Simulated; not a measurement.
Effect of the nuclear size on neutral flerovium, [Rn] 5f14 6d10 7s2 7p2. Method: Dirac Kohn-Sham, LDA (Slater exchange, Perdew-Wang correlation), spin-unpolarised, spherical densities, finite nucleus; open shells are shared between the two j in proportion to 2j + 1; Fermi nuclear charge, rms radius 6.1 fm; computed with a radial shooting solver on a logarithmic mesh with Libxc functionals. The rms radius is varied about that value; shifts are against it.

rms radius (fm)  total energy shift (eV)  density at nucleus (e/bohr^3)  1s1/2 shift (meV)  2s1/2 shift (meV)  6s1/2 shift (meV)  6p1/2 shift (meV)  7s1/2 shift (meV)  7p1/2 shift (meV)  7p3/2 shift (meV)
5.2125                              -911                      4.868e+07            -320000             -70100               -370              -55.7              -48.0              -2.41               2.53
5.8656                              -244                       4.34e+07             -85800             -18700              -98.9              -15.0              -12.8             -0.649              0.677
6.1036                                 0                      4.175e+07              0.000              0.000              0.000              0.000              0.000              0.000              0.000
6.6346                               545                      3.849e+07             192000              41900                221               33.6               28.6               1.46              -1.52
7.0802                              1000                      3.613e+07             353000              77000                406               61.9               52.6               2.70              -2.80

Slopes of the eigenvalues against <r^2> in GHz/fm^2, as finite differences over the two radii next to the reference (eigenvalue slopes, not the field-shift constants of lines): 1s1/2 6980000, 2s1/2 1520000, 6s1/2 8040, 6p1/2 1220, 7s1/2 1040, 7p1/2 53.1, 7p3/2 -55.2.

Cost: 5 timed runs behind this needed 0.18 to 0.2 s of wall time each (median 0.18 s), on one thread (processor not recorded).
